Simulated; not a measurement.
Two isomers of C6H15NSi: A = `C=CCN([SiH3])C(C)C`, B = `C=CN([SiH3])C(C)(C)C`.

Gas-phase electronic energies from the program, PBE0-D4/def2-TZVP geometries. CCSD(T)/CBS is the MP2 limit (def2-TZVPP, def2-QZVPP) plus CCSD(T) − MP2 in def2-TZVPP, frozen cores. Functionals use def2-TZVPP. Each species was taken in one conformer, which may not be the lowest.

(1) Which isomer does CCSD(T)/CBS put lower? Give the gap. (Estimate.)

(2) Give E(B) − E(A) in kJ/mol with MP2/def2-TZVPP, r2SCAN-D4, CCSD(T)/def2-TZVPP, PBE0-D4, B2PLYP, CCSD/def2-TZVPP, LDA (SPW92). (An estimate is asked.)

Largest T1 diagnostic: 0.011.

Results:

(1) The program gave: B, by 26.3 kJ/mol.

(2) Computed: MP2/def2-TZVPP -31.6, r2SCAN-D4 -30.7, CCSD(T)/def2-TZVPP -25.9, PBE0-D4 -26.9, B2PLYP -21.8, CCSD/def2-TZVPP -22.1, LDA (SPW92) -39.2. None reverses the order clearly.

In def2-TZVPP, CCSD(T) changes the Hartree–Fock value by −20.4 kJ/mol (the triples alone add −3.8 kJ/mol) and MP2 changes it by −26.1 kJ/mol. Leaving LDA and LC-ωPBE aside and taking each functional with its dispersion term where it has one, the values, not all of them listed here, spread over 9.8 kJ/mol, from revPBE-D4 to BHLYP-D4. LDA lies −15.3 kJ/mol from PBE without D4.

Wall-clock times of runs on species here (23 atoms): PBE0-D4/def2-TZVPP single point (2 runs), 6.5 s each; CCSD(T)/def2-TZVPP single point (2 runs), 35 to 42 s each. They ran on one NVIDIA H100 GPU, with 4 threads of AMD EPYC 7R13. The hosts and some GPUs were shared, so the times are rough. The program was a development build.
